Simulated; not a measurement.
All-electron atom: neutral darmstadtium in [Rn] 5f14 6d9 7d1 (a chosen configuration; the ground configuration is not known).

Method: Dirac Kohn-Sham, BLYP, spin-unpolarised, spherical densities, finite nucleus; open shells fill j = l - 1/2 first; Fermi nuclear charge, rms radius 6.05 fm (estimated from 0.836 A^(1/3) + 0.57 fm); computed with a radial shooting solver on a logarithmic mesh with Libxc functionals.

Energy parts (hartree):
| part | energy |
|---|---|
| total | -45063.2951 |
| kinetic | 63031.1141 |
| electron-nucleus | -123583.4662 |
| Hartree | 16168.2061 |
| exchange-correlation | -679.1492 |

Orbitals (lengths in bohr, moments of r in powers of bohr; <r^-3> diverges for s and p1/2):
orbital  occ.  eigenvalue (hartree)  <r^-3>  small-component weight
1s1/2       2             -6696.068       -                1.96e-01
2s1/2       2             -1348.235       -                4.83e-02
2p1/2       2             -1313.103       -                4.89e-02
2p3/2       4             -953.4580   69100                3.74e-02
3s1/2       2             -359.1790       -                1.69e-02
3p1/2       2             -341.9183       -                1.70e-02
3p3/2       4             -255.3568   18610                1.36e-02
3d3/2       4             -228.0975    3369                1.35e-02
3d5/2       6             -212.9591    2277                1.28e-02
4s1/2       2             -101.3547       -                6.56e-03
4p1/2       2             -92.93348       -                6.49e-03
4p3/2       4             -68.46671    5406                5.17e-03
4d3/2       4             -55.29118   953.8                4.94e-03
4d5/2       6             -51.26143   621.9                4.67e-03
4f5/2       6             -33.94689   168.1                4.31e-03
4f7/2       8             -32.77081   152.8                4.20e-03
5s1/2       2             -25.70268       -                2.45e-03
5p1/2       2             -21.97760       -                2.35e-03
5p3/2       4             -15.08407    1515                1.81e-03
5d3/2       4              -9.64245   239.3                1.57e-03
5d5/2       6              -8.65616   152.6                1.46e-03
5f5/2       6              -2.31463   29.23                1.02e-03
5f7/2       8              -2.11775   26.00                9.81e-04
6s1/2       2              -4.49264       -                6.96e-04
6p1/2       2              -3.19891       -                6.01e-04
6p3/2       4              -1.85868   271.3                3.97e-04
6d3/2       4              -0.45612   23.71                2.04e-04
6d5/2       5              -0.36404   13.60                1.72e-04
7d3/2       1              -0.02107  0.2773                3.84e-06
7d5/2       0              -0.01991  0.1888                3.71e-06

The highest occupied level is 7d3/2 at -0.573 eV. Summed over all electrons, <r^2> = 195.0 bohr^2, which gives a Langevin (diamagnetic) susceptibility term of -154 x 10^-6 cm^3/mol. The electron density at the nucleus is 2.918e+07 e/bohr^3. The density falls to 0.001 e/bohr^3 at r = 4.18 bohr.

Run on one thread of a shared host, so times are rough (AMD EPYC 7R43 64-Core Processor): 0.27 s of CPU time, 0.27 s wall, 18 iterations on 2440 mesh points.
